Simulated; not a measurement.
Reactions of C₄H₁₂N₂, SMILES `CC(C)(N)CN`.

Program: an electronic-structure code. Geometries: PBE0-D4/def2-TZVP. ΔE: electronic, gas phase. CCSD(T)/CBS adds triple-zeta CCSD(T) − MP2 to the extrapolated MP2 energy (def2 sets, frozen cores). def2 core potentials past Kr. For Ga, Sb outer-core shells are correlated without core-valence functions, which leaves a few kJ/mol of doubt a bond. Scalar relativity is left out up to krypton. Each species was taken in one conformer, which may not be the lowest.

Task: Order these by ΔE at CCSD(T)/CBS, lowest first. (Estimate.)
A. `CC(C)(N)CN` + `[CH3][Ga]([F])[F]` → `C[CH2][Ga]([F])[F]` + `CC(N)CN`
B. `CC(C)(N)CN` + `[OH][Sb]([F])[F]` → `C[O][Sb]([F])[F]` + `CC(N)CN`
C. `CC(C)(N)CN` + `N[SiH2]F` → `NC[SiH](N)F` + `CC(C)N`
D. `CC(C)(N)CN` + `C=CF` → `NC/C=C\F` + `CC(C)N`
E. `CC(C)(N)CN` + `F[SiH2]N[SiH2]Cl` → `CN([SiH2]F)[SiH2]Cl` + `CC(N)CN`

Result: C (-0.15 eV), D (+0.10 eV), A (+0.28 eV), E (+0.56 eV), B (+0.70 eV).

Largest T1 diagnostic: 0.015, for `[OH][Sb]([F])[F]`.

Wall times of runs on species here: PBE0-D4/def2-TZVP vibrational analysis (10 runs), 30 s to 3.4 min each. They ran on 2 to 4 threads of various AMD EPYC, Arm Neoverse and Intel Xeon processors (where recorded). Some shared hosts; development build.
